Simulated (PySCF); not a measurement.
# Peak assignment

Atoms are numbered as in `[CH3:1][N:2]1[CH2:3][Si@@:4]([NH2:5])([F:6])[SiH2:7]1`; H(Xn) means a hydrogen on atom n. Ha(C3), Ha(Si7) are pro-R; Hb(C3), Hb(Si7) are pro-S.

PySCF 2.14.0 with density-fitted response routines calculation with GFN2-xTB structure and shieldings: GIAO PBE0/pcSseg-1; rapidly exchanging positions averaged, one computed conformer, no relativistic terms, no solvent.

Scale: 13C (σ = 186.93 ppm) and 1H (σ = 31.72 ppm) vs TMS (reference shieldings calculated alike).

Question: Assign these signals to the numbered atoms. 13C{1H} NMR (computed): δ 67.2 (CH2), 41.0 (CH3).

Answer: 
```tsv
δ (ppm)	atoms	environment	reason
67.2	C3	sp3 CH2 bonded to N and Si	deshielded by the electronegative neighbour
41.0	C1	methyl carbon bonded to N	pulled downfield by the heteroatom
```

Question: Assign these signals to the numbered atoms. 1H NMR (600 MHz, computed): δ 5.65 (m, 1H), 5.59 (m, 1H), 3.30 (m, 1H), 3.01 (m, 1H), 2.72 (s, 3H), 0.75 (br s, 2H).

Answer: 
5.65 → Hb(Si7), hydrogen on a silicon bonded to N, Si, in a 4-membered ring
5.59 → Ha(Si7), hydrogen on a silicon bonded to N, Si, in a 4-membered ring
3.30 → Ha(C3), hydrogen on an sp3 CH2 bonded to N and Si: its carbon carries N, hence the downfield position
3.01 → Hb(C3), hydrogen on an sp3 CH2 bonded to N and Si
2.72 → H(C1), hydrogen on a methyl carbon bonded to N: its carbon carries N, an electronegative neighbour
0.75 → H(N5), hydrogen on a nitrogen bonded to Si: exchangeable; this is the value without hydrogen bonding to other molecules

Hb(Si7) and Ha(Si7) lie closer than the usual error of such a calculation, so a measured spectrum could show them in the other order.

Exchangeable OH/NH protons stand at their gas-phase positions; hydrogen bonding in a real sample shifts them, mostly to higher δ. Splittings by 19F in the carbon and heteronuclear signals aren't shown, as no couplings were computed. Shifts are as computed. Against solution values, carbons near 30 ppm lie about +3 ppm off and those near 130 ppm about +5 ppm. Of 1309 compounds with measured shifts, 239 miss one by over three times the rms of a fit or turn the order of signals round; such compounds aren't used in these exercises. Multiplicities follow the n + 1 count of equivalent neighbours, as no J values were calculated; m marks all less simple cases, F and P coupling included.

Run time: the PBE0/pcSseg-1 NMR shielding run behind this (16 atoms in its input) needed 48 s (wall time) on one thread of Arm Neoverse N1, with a peak memory of 0.81 GiB. The host was shared with other jobs, which can slow a run.
